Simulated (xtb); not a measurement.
xtb input (GFN2-xTB):

```bash
xtb mol.xyz --gfn 2 --ohess tight --chrg 0 --uhf 1
```
mol.xyz:
```
7

Si    -2.11443563    -0.13799759     0.06370983
Si     0.10224882     0.09204570    -0.61748491
Cl     1.19280485    -1.61417379     0.01981917
Cl     0.98076622     1.75420104     0.31846156
H     -2.23741366    -0.30922552     1.54212816
H     -2.82400812     1.08991513    -0.36661795
H     -2.71785708    -1.35051902    -0.64277976
```

Output:

```
           -------------------------------------------------
          |                Calculation Setup                |
           -------------------------------------------------

           -------------------------------------------------
          |                 G F N 2 - x T B                 |
           -------------------------------------------------

        Reference                      10.1021/acs.jctc.8b01176
      * Hamiltonian:
        H0-scaling (s, p, d)           1.850000    2.230000    2.230000
        zeta-weighting                 0.500000
      * Dispersion:
        s8                             2.700000
        a1                             0.520000
        a2                             5.000000
        s9                             5.000000
      * Repulsion:
        kExp                           1.500000    1.000000
        rExp                           1.000000
      * Coulomb:
        alpha                          2.000000
        third order                    shell-resolved
        anisotropic                    true
        a3                             3.000000
        a5                             4.000000
        cn-shift                       1.200000
        cn-exp                         4.000000
        max-rad                        5.000000

          ...................................................
          :                      SETUP                      :
          :.................................................:
          :  # basis functions                  43          :
          :  # atomic orbitals                  39          :
          :  # shells                           15          :
          :  # electrons                        25          :
          :  max. iterations                   250          :
          :  Hamiltonian                  GFN2-xTB          :
          :  restarted?                      false          :
          :  GBSA solvation                  false          :
          :  PC potential                    false          :
          :  electronic temp.          300.0000000     K    :
          :  accuracy                    1.0000000          :
          :  -> integral cutoff          0.2500000E+02      :
          :  -> integral neglect         0.1000000E-07      :
          :  -> SCF convergence          0.1000000E-05 Eh   :
          :  -> wf. convergence          0.1000000E-03 e    :
          :  Broyden damping             0.4000000          :
          :  net charge                          0          :
          :  unpaired electrons                  1          :
          ...................................................

 iter      E             dE          RMSdq      gap      omega  full diag
   1    -14.0777590 -0.140778E+02  0.713E+00    2.55       0.0  T
   2    -14.1511814 -0.734224E-01  0.308E+00    2.40       1.0  T
   3    -14.1528785 -0.169715E-02  0.191E+00    2.57       1.0  T
   4    -14.1533681 -0.489537E-03  0.668E-01    2.63       1.0  T
   5    -14.1533541  0.139342E-04  0.655E-01    2.68       1.0  T
   6    -14.1536749 -0.320806E-03  0.268E-01    2.63       1.0  T
[...]

 * 6 selected distances

     #   Z          #   Z                                           value/Å
     1  14 Si       2  14 Si                                      2.3127015 (max)
     2  14 Si       3  17 Cl                                      2.0532119
     2  14 Si       4  17 Cl                                      2.0531651
     1  14 Si       5   1 H                                       1.4678037
     1  14 Si       6   1 H                                       1.4632127 (min)
     1  14 Si       7   1 H                                       1.4633726

 * 3 distinct bonds (by element types)

   Z      Z             #   av. dist./Å        max./Å        min./Å
   1 H   14 Si          3     1.4647963     1.4678037     1.4632127
  14 Si  14 Si          1     2.3127015     2.3127015     2.3127015
Molecule has the following symmetry elements: (sigma)
It seems to be the Cs point group
  14 Si  17 Cl          2     2.0531885     2.0532119     2.0531651

           -------------------------------------------------
          |               Frequency Printout                |
           -------------------------------------------------
 projected vibrational frequencies (cm⁻¹)
eigval :       -0.00    -0.00    -0.00    -0.00     0.00     0.00
eigval :       66.43    85.50   120.38   157.73   352.95   405.92
eigval :      434.16   468.12   522.65   754.19   773.61   823.46
eigval :     2209.05  2254.26  2260.02
 reduced masses (amu)
   1: 29.18   2: 32.74   3: 32.09   4: 33.90   5: 33.37   6: 25.68   7:  2.58   8: 28.55
   9: 28.71  10: 32.23  11: 26.16  12:  8.95  13: 24.52  14: 10.43  15: 28.74  16:  2.95
  17:  2.15  18:  1.83  19:  1.94  20:  1.48  21:  2.12
 IR intensities (km·mol⁻¹)
   1:  0.13   2:  0.09   3:  0.01   4:  0.11   5:  0.07   6:  0.22   7:  0.13   8:  1.38
   9:  1.62  10:  8.42  11: 40.70  12: 10.84  13: 84.37  14:  1.74  15: 34.54  16:767.45
  17:162.00  18:116.34  19:218.41  20:123.47  21:324.01
 Raman intensities (Ä⁴*amu⁻¹)
   1:  0.00   2:  0.00   3:  0.00   4:  0.00   5:  0.00   6:  0.00   7:  0.00   8:  0.00
   9:  0.00  10:  0.00  11:  0.00  12:  0.00  13:  0.00  14:  0.00  15:  0.00  16:  0.00
  17:  0.00  18:  0.00  19:  0.00  20:  0.00  21:  0.00
 output can be read by thermo (or use thermo option).
 writing <g98.out> molden fake output.
 recommended (thermochemical) frequency scaling factor: 1.0
           -------------------------------------------------
          |             Thermodynamic Functions             |
           -------------------------------------------------

cs  symmetry found (for desy threshold:  0.10E+00) used in thermo

          ...................................................
          :                      SETUP                      :
          :.................................................:
          :  # frequencies                          15      :
          :  # imaginary freq.                       0      :
          :  linear?                             false      :
          :  only rotor calc.                    false      :
          :  symmetry                               cs      :
          :  rotational number                       1      :
          :  scaling factor                  1.0000000      :
          :  rotor cutoff                   50.0000000 cm⁻¹ :
          :  imag. cutoff                  -20.0000000 cm⁻¹ :
          :.................................................:

    mode    ω/cm⁻¹     T·S(HO)/kcal·mol⁻¹    T·S(FR)/kcal·mol⁻¹   T·S(vib)
   ------------------------------------------------------------------------
       1     66.43    -1.26908 ( 75.70%)    -0.97214 ( 24.30%)    -1.19693
       2     85.50    -1.12119 ( 89.53%)    -0.89742 ( 10.47%)    -1.09776
       3    120.38    -0.92255 ( 97.11%)    -0.79612 (  2.89%)    -0.91889
       4    157.73    -0.76827 ( 99.00%)    -0.71609 (  1.00%)    -0.76774
   ------------------------------------------------------------------------

   temp. (K)  partition function   enthalpy   heat capacity  entropy
                                   cal/mol     cal/K/mol   cal/K/mol   J/K/mol
 298.15  VIB   97.1                 2847.412     16.375     18.309
         ROT  0.355E+06              888.752      2.981     28.376
         INT  0.344E+08             3736.165     19.356     46.685
         TR   0.144E+28             1481.254      4.968     40.484
         TOT                        5217.4185    24.3245    87.1686   364.7135

       T/K    H(0)-H(T)+PV         H(T)/Eh          T*S/Eh         G(T)/Eh
   ------------------------------------------------------------------------
    298.15    0.831449E-02    0.349427E-01    0.414166E-01   -0.647392E-02
   ------------------------------------------------------------------------

         :::::::::::::::::::::::::::::::::::::::::::::::::::::
         ::                  THERMODYNAMIC                  ::
         :::::::::::::::::::::::::::::::::::::::::::::::::::::
         :: total free energy         -14.131163806830 Eh   ::
Note: The following floating-point exceptions are signalling: IEEE_UNDERFLOW_FLAG IEEE_DENORMAL
normal termination of xtb
         ::.................................................::
         :: total energy              -14.124689882046 Eh   ::
         :: zero point energy           0.026628217889 Eh   ::
         :: G(RRHO) w/o ZPVE           -0.033102142673 Eh   ::
         :: G(RRHO) contrib.           -0.006473924784 Eh   ::
         :::::::::::::::::::::::::::::::::::::::::::::::::::::

optimized geometry written to: xtbopt.xyz

           -------------------------------------------------
          | TOTAL ENERGY              -14.124689882046 Eh   |
          | TOTAL ENTHALPY            -14.089747178565 Eh   |
          | TOTAL FREE ENERGY         -14.131163806830 Eh   |
          | GRADIENT NORM               0.000533720751 Eh/α |
          | HOMO-LUMO GAP               2.764206087980 eV   |
           -------------------------------------------------

------------------------------------------------------------------------
------------------------------------------------------------------------
 total:
 SCF:
 ANC optimizer:
 analytical hessian:
```
